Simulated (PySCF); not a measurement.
Gas-phase reaction: 4 Si(OH)3OCH3 + C4H2 → 4 CH3Si(OH)3 + HCHO (formaldehyde) + 3 CO

Computed with PySCF and rigid-rotor harmonic-oscillator thermochemistry at 1 bar. † marks an energy on the PBE0/def2-TZVP geometry and frequencies. MP2 and CCSD(T) freeze the core. All species are closed-shell singlets. B3LYP is the form with VWN-RPA correlation. No R ln 2 is added for the mirror-image form of Si(OH)3OCH3, CH3Si(OH)3. Si(OH)3OCH3, CH3Si(OH)3: computed as isolated molecules; such fragments, hydroxides, amides, oligomers or adducts are transient or little studied in the gas. MP2 isn't extrapolated to the basis-set limit; its ΔH°(298 K) is 0.2 kJ in def2-SVP and 91.8 kJ in def2-TZVPP. CCSD(T) isn't extrapolated to the basis-set limit. The harmonic model lacks anharmonicity and excited electronic states, which grow with temperature; levels with a mode under 35 cm⁻¹ are left out. Internal rotation in Si(OH)3OCH3, CH3Si(OH)3 is treated as a harmonic vibration of one conformer, which makes the entropy rough.

| level | ΔE electronic, kJ | ΔH°(298 K), kJ | ΔS°(298 K), J/K | ΔG°(1000 K), kJ |
|---|---|---|---|---|
| B3LYP/def2-TZVP† | 120 | 75 | 462 | -385 |
| BLYP/def2-TZVP† | 83 | 38 | 462 | -422 |
| CCSD(T)/def2-SVP† | 6 | -39 | 462 | -499 |
| HF/def2-TZVP† | 19 | -26 | 462 | -486 |
| MP2/def2-TZVPP† | 137 | 92 | 462 | -368 |
| PBE/def2-TZVP† | 137 | 91 | 462 | -369 |
| PBE0/def2-SVP† | 129 | 84 | 462 | -376 |
| LDA/def2-TZVP† | 335 | 290 | 462 | -170 |
| ωB97M-V/def2-TZVP† | 97 | 52 | 462 | -408 |
| ωB97X-V/def2-TZVP† | 110 | 64 | 462 | -396 |
ΔH° is lowest at CCSD(T)/def2-SVP† and highest at LDA/def2-TZVP†. No reference value is set beside these.
